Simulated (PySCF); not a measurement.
**NQR parameters of [Ir(CO)4]-, [C4IrO4]-**

Geometry:
| atom | x (Å) | y (Å) | z (Å) |
| --- | --- | --- | --- |
| Ir1 | 0.002 | -0.001 | 0.000 |
| C2 | 0.001 | -0.010 | 1.914 |
| O3 | -0.001 | -0.014 | 3.087 |
| C4 | 1.805 | -0.004 | -0.640 |
| O5 | 2.910 | -0.009 | -1.035 |
| C6 | -0.899 | 1.569 | -0.622 |
| O7 | -1.453 | 2.531 | -1.001 |
| C8 | -0.904 | -1.555 | -0.652 |
| O9 | -1.461 | -2.507 | -1.052 |

Total charge -1.

[PySCF 2.14.0: field gradients with picture change; PBE0/pcSseg-1 (x2c-TZVPall-2c with s functions decontracted on Ir), two-component X2C with spin–orbit coupling (screened-nuclear two-electron part), IEF-PCM dichloromethane, finite nuclei, structure from GFN2-xTB] The geometry comes from tight binding, so the shape of the complex may be an artefact.

Quadrupole moments (barn): 17O -0.02558.

Question: Give Vzz, the asymmetry η and eQq/h.

Answer: 
```json
{"nucleus": "17O", "atoms": "O3/O5/O7/O9", "Vzz (au)": "0.082", "η": "0.04", "eQq/h (MHz)": "-0.49"}
```

The PySCF run behind this (9 atoms in its input) took 7.7 min of wall time on one thread of Intel Xeon Platinum 8375C, with a peak memory of 1.8 GiB. The host was shared with other jobs.
